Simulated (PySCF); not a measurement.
Highest harmonic wavenumber (cm⁻¹) of eight silicon and germanium compounds: PBE-D3(BJ) beside PBE0-D3(BJ), computed with PySCF for isolated molecules in the bases named; differences from unrounded values. The eight are the first of their class met in an unordered collection, after screening for sound electronic states; none was chosen by its value. Each level has its own optimised geometry.

| molecule | basis | PBE0-D3(BJ) | PBE-D3(BJ) | difference |
|---|---|---|---|---|
| AsH5Si, SMILES [AsH2][SiH3] | def2-TZVP | 2235 | (withheld) | (withheld) |
| CH8Ge2, SMILES [CH3][GeH2][GeH3] | def2-SVP | 3183 | (withheld) | (withheld) |
| Si(CF3)(Cl)(H)2 (CH2ClF3Si), SMILES FC(F)(F)[SiH2]Cl | def2-SVP | 2297 | 2220 | -77 |
| C4H5FSi, SMILES C(/C#C)(F)=C\[SiH3] | def2-SVP | 3486 | (withheld) | (withheld) |
| CH5F3Si2, SMILES F[SiH2]C[SiH](F)F | def2-SVP | 3142 | 3057 | -85 |
| CH6O3Si2, SMILES C(O[SiH2][SiH2]O)=O | def2-SVP | 3787 | 3571 | -217 |
| C3H8O2Si, SMILES O[C@H]1CO[SiH2]C1 | def2-SVP | 3885 | 3705 | -180 |
| Si(H)2(OMe)(SMe) (C2H8OSSi), SMILES O(C)[SiH2]SC | def2-SVP | 3189 | 3097 | -92 |

Question: Some entries are withheld; supply them. (An estimate is asked for; the answer gives what the named calculation found.)

Answer: 
- CH8Ge2, SMILES [CH3][GeH2][GeH3], PBE-D3(BJ): 3097
- CH8Ge2, SMILES [CH3][GeH2][GeH3], difference: -85
- AsH5Si, SMILES [AsH2][SiH3], PBE-D3(BJ): 2173
- AsH5Si, SMILES [AsH2][SiH3], difference: -63
- C4H5FSi, SMILES C(/C#C)(F)=C\[SiH3], PBE-D3(BJ): 3404
- C4H5FSi, SMILES C(/C#C)(F)=C\[SiH3], difference: -82

PBE-D3(BJ) lies below PBE0-D3(BJ) in 8 and above it in 0 of the eight; the mean signed difference is -110 and the largest -217 cm⁻¹.
